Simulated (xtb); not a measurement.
C4H13N2Si (SMILES CC(C)(C)N[SiH2][NH]), doublet, at a GFN2-xTB geometry; GFN1-xTB (xtb).

Here is a job for xtb.
```
$ xtb mol.xyz --gfn 1 --uhf 1 --opt --json

# file mol.xyz
20

C     -1.43929946    -0.60210120    -1.25874826
C     -1.11452609     0.20299093    -0.00210525
C     -1.97587689     1.47610705     0.02691534
C     -1.42085974    -0.63418313     1.25117763
N      0.26488671     0.60490912    -0.02862849
Si     1.65063037    -0.40958775    -0.38545330
N      2.72299624    -0.15477223     0.86701315
H     -1.14453952    -0.04278405    -2.14260525
H     -0.90836043    -1.54938180    -1.25735933
H     -2.50650997    -0.80396194    -1.30865345
H     -3.03191333     1.21875563     0.02313012
H     -1.76524936     2.05933086     0.92126911
H     -1.76120123     2.08994003    -0.84471760
H     -0.80785869    -1.53149875     1.25260894
H     -2.47017268    -0.91815535     1.27051360
H     -1.19386753    -0.06451951     2.14963564
H      0.45383763     1.28877014     0.69041255
H      1.23426674    -1.81697012    -0.24123353
H      1.90490639    -0.13726150    -1.80647459
H      3.67602941     0.13412487     0.71769085
```

Problem. Write the output that xtb gives for this input, abridged.

Solution. 
```
   ID    Z sym.   atoms
    1    6 C      1-4
    2    7 N      5, 7
    3   14 Si     6
    4    1 H      8-20

           -------------------------------------------------
          |                Calculation Setup                |
           -------------------------------------------------

           -------------------------------------------------
          |                 G F N 1 - x T B                 |
           -------------------------------------------------

          ...................................................
          :                      SETUP                      :
          :.................................................:
          :  # basis functions                  60          :
          :  # atomic orbitals                  59          :
          :  # shells                           41          :
          :  # electrons                        43          :
          :  # halogen bonds                     0          :
          :  max. iterations                   250          :
          :  Hamiltonian                  GFN1-xTB          :
          :  restarted?                      false          :
          :  GBSA solvation                  false          :
          :  PC potential                    false          :
          :  electronic temp.          300.0000000     K    :
          :  accuracy                    1.0000000          :
          :  -> integral cutoff          0.2500000E+02      :
          :  -> integral neglect         0.1000000E-07      :
          :  -> SCF convergence          0.1000000E-05 Eh   :
          :  -> wf. convergence          0.2000000E-04 e    :
          :  Broyden damping             0.4000000          :
          :  net charge                          0          :
          :  unpaired electrons                  1          :
          ...................................................

 iter      E             dE          RMSdq      gap      omega  full diag
   1    -23.9336688 -0.239337E+02  0.740E+00    5.63       0.0  T
   2    -23.9793111 -0.456423E-01  0.460E+00    6.15       1.0  T
   3    -23.7833857  0.195925E+00  0.312E+00    5.22       1.0  T
   4    -24.0129645 -0.229579E+00  0.462E-01    6.28       1.0  T
   5    -24.0152674 -0.230289E-02  0.205E-01    6.43       1.0  T
   6    -24.0151297  0.137692E-03  0.192E-01    6.34       1.0  T
   7    -24.0161440 -0.101432E-02  0.441E-02    6.39       1.0  T
   8    -24.0161922 -0.481117E-04  0.162E-02    6.38       1.4  T
   9    -24.0161955 -0.336469E-05  0.117E-02    6.38       1.9  T
  10    -24.0161995 -0.400094E-05  0.632E-04    6.38      35.4  T
  11    -24.0161995 -0.973634E-08  0.648E-05    6.38     345.0  T
  12    -24.0161995 -0.332996E-10  0.197E-05    6.38    1133.6  T

   *** convergence criteria satisfied after 12 iterations ***

         :::::::::::::::::::::::::::::::::::::::::::::::::::::
         ::                     SUMMARY                     ::
         :::::::::::::::::::::::::::::::::::::::::::::::::::::
         :: total energy             -23.735613890001 Eh    ::
         :: gradient norm              0.033763719399 Eh/a0 ::
         :: HOMO-LUMO gap              6.383424491428 eV    ::
         ::.................................................::
         :: SCC energy               -24.016199532249 Eh    ::
         :: -> electrostatic           0.032794713904 Eh    ::
         :: repulsion energy           0.289589234725 Eh    ::
         :: dispersion energy         -0.009003592478 Eh    ::
         :: halogen bond corr.         0.000000000000 Eh    ::
         :: add. restraining           0.000000000000 Eh    ::
         :: total charge               0.000000000000 e     ::
         :::::::::::::::::::::::::::::::::::::::::::::::::::::

      -----------------------------------------------------------
     |                   =====================                   |
     |                        A N C O P T                        |
     |                   =====================                   |
     |               Approximate Normal Coordinate               |
     |                Rational Function Optimizer                |
      -----------------------------------------------------------
      -----------------------------------------------------------
     |                   =====================                   |
     |                        A N C O P T                        |
     |                   =====================                   |
     |               Approximate Normal Coordinate               |
     |                Rational Function Optimizer                |
      -----------------------------------------------------------

          ...................................................
          :                      SETUP                      :
          :.................................................:
          :   optimization level            normal          :
          :   max. optcycles                   200          :
          :   ANC micro-cycles                  20          :
          :   degrees of freedom                54          :
          :.................................................:
          :   RF solver                   davidson          :
          :   write xtbopt.log                true          :
          :   linear?                        false          :
          :   energy convergence         0.5000000E-05 Eh   :
          :   grad. convergence          0.1000000E-02 Eh/α :
          :   maxmium RF displ.          1.0000000          :
          :   Hlow (freq-cutoff)         0.1000000E-01      :
          :   Hmax (freq-cutoff)         5.0000000          :
          :   S6 in model hess.         20.0000000          :
          ...................................................

generating ANC from exact Hessian ...
Using Lindh-Hessian (1995)
 Shifting diagonal of input Hessian by    8.5299260202922663E-003
[...]
 * total energy  :   -23.7463106 Eh     change       -0.1074246E-03 Eh
 * total energy  :   -23.7463992 Eh     change       -0.8860558E-04 Eh
 * total energy  :   -23.7464289 Eh     change       -0.2968822E-04 Eh
 * total energy  :   -23.7464742 Eh     change       -0.4530518E-04 Eh
 * total energy  :   -23.7465083 Eh     change       -0.3415442E-04 Eh
 * total energy  :   -23.7465531 Eh     change       -0.4480170E-04 Eh
 * total energy  :   -23.7466042 Eh     change       -0.5105686E-04 Eh
 * total energy  :   -23.7466375 Eh     change       -0.3333673E-04 Eh
 * total energy  :   -23.7466515 Eh     change       -0.1394970E-04 Eh
 * total energy  :   -23.7466637 Eh     change       -0.1218845E-04 Eh
 * total energy  :   -23.7466693 Eh     change       -0.5669473E-05 Eh
 * total energy  :   -23.7466736 Eh     change       -0.4276057E-05 Eh
   *** GEOMETRY OPTIMIZATION CONVERGED AFTER 33 ITERATIONS ***
         :: total energy             -23.746673621803 Eh    ::
[...]
         :: add. restraining           0.000000000000 Eh    ::
         :: total charge               0.000000000000 e     ::
         :::::::::::::::::::::::::::::::::::::::::::::::::::::

           -------------------------------------------------
          |                Property Printout                |
           -------------------------------------------------

    * Orbital Energies and Occupations

         #    Occupation            Energy/Eh            Energy/eV
      -------------------------------------------------------------
         1        2.0000           -0.7442068             -20.2509
       ...           ...                  ...                  ...
        10        2.0000           -0.5439554             -14.8018
        11        2.0000           -0.5199085             -14.1474
        12        2.0000           -0.5171841             -14.0733
        13        2.0000           -0.5013518             -13.6425
        14        2.0000           -0.5009493             -13.6315
        15        2.0000           -0.4864550             -13.2371
        16        2.0000           -0.4818225             -13.1111
        17        2.0000           -0.4780778             -13.0092
        18        2.0000           -0.4584216             -12.4743
        19        2.0000           -0.4540494             -12.3553
        20        2.0000           -0.4017946             -10.9334
        21        1.9999           -0.4006516             -10.9023
        22        1.0002           -0.3837797             -10.4432 (HOMO)
        23                         -0.1454705              -3.9585 (LUMO)
        24                         -0.1302185              -3.5434
        25                         -0.1238565              -3.3703
        26                         -0.1180847              -3.2132
        27                         -0.1013097              -2.7568
        28                         -0.0888660              -2.4182
        29                         -0.0748409              -2.0365
        30                         -0.0680064              -1.8505
        31                         -0.0667997              -1.8177
        32                         -0.0550247              -1.4973
        33                         -0.0524330              -1.4268
       ...                                ...                  ...
        59                          1.7330118              47.1577
      -------------------------------------------------------------
                  HL-Gap            0.2383093 Eh            6.4847 eV
             Fermi-level           -0.3283580 Eh           -8.9351 eV

  Mulliken/CM5 charges         n(s)   n(p)   n(d)
     1C    -0.09905 -0.23993   1.016  3.083  0.000
     2C     0.16418  0.18767   1.061  2.774  0.000
     3C    -0.10613 -0.24893   1.020  3.086  0.000
     4C    -0.10567 -0.24827   1.020  3.086  0.000
     5N    -0.38519 -0.70058   1.467  3.918  0.000
     6Si    0.30157  0.18901   1.066  1.717  0.915
     7N    -0.42752 -0.67575   1.482  3.946  0.000
     8H     0.04048  0.09669   0.960  0.000  0.000
     9H     0.04092  0.09738   0.959  0.000  0.000
    10H     0.02802  0.08121   0.972  0.000  0.000
    11H     0.03020  0.08339   0.970  0.000  0.000
    12H     0.03066  0.08569   0.969  0.000  0.000
    13H     0.03850  0.09393   0.962  0.000  0.000
    14H     0.03842  0.09373   0.962  0.000  0.000
    15H     0.02995  0.08308   0.970  0.000  0.000
    16H     0.03088  0.08598   0.969  0.000  0.000
    17H     0.20768  0.40571   0.792  0.000  0.000
    18H    -0.03411  0.06316   1.034  0.000  0.000
    19H    -0.03492  0.06246   1.035  0.000  0.000
    20H     0.21113  0.40439   0.789  0.000  0.000

Wiberg/Mayer (AO) data.
largest (>0.10) Wiberg bond orders for each atom

 ---------------------------------------------------------------------------
     #   Z sym  total        # sym  WBO       # sym  WBO       # sym  WBO
 ---------------------------------------------------------------------------
     1   6 C    3.997 --     2 C    1.003    10 H    0.985     8 H    0.978
                             9 H    0.977
     2   6 C    3.962 --     1 C    1.003     3 C    0.986     4 C    0.986
                             5 N    0.955
     3   6 C    3.996 --     2 C    0.986    12 H    0.986    11 H    0.985
                            13 H    0.985
     4   6 C    3.996 --    16 H    0.986    15 H    0.986     2 C    0.986
                            14 H    0.985
     5   7 N    3.314 --     6 Si   1.163     2 C    0.955    17 H    0.918
                             7 N    0.169
     6  14 Si   4.819 --     7 N    1.769     5 N    1.163    19 H    0.877
                            18 H    0.875
     7   7 N    3.043 --     6 Si   1.769    20 H    0.922     5 N    0.169
     8   1 H    1.005 --     1 C    0.978
     9   1 H    1.005 --     1 C    0.977
    10   1 H    1.004 --     1 C    0.985
    11   1 H    1.003 --     3 C    0.985
    12   1 H    1.005 --     3 C    0.986
    13   1 H    1.006 --     3 C    0.985
    14   1 H    1.006 --     4 C    0.985
    15   1 H    1.003 --     4 C    0.986
    16   1 H    1.006 --     4 C    0.986
    17   1 H    0.967 --     5 N    0.918
    18   1 H    0.989 --     6 Si   0.875
    19   1 H    0.989 --     6 Si   0.877
    20   1 H    0.955 --     7 N    0.922
 ---------------------------------------------------------------------------

Topologies differ in total number of bonds
Writing topology from bond orders to xtbtopo.mol

 dipole moment from electron density (au)
     X       Y       Z
  -1.0388   0.3894   0.5696  total (Debye):    3.170

optimized geometry written to: xtbopt.xyz

           -------------------------------------------------
          | TOTAL ENERGY              -23.746673621803 Eh   |
          | GRADIENT NORM               0.000839010036 Eh/α |
          | HOMO-LUMO GAP               6.484725257362 eV   |
           -------------------------------------------------
```
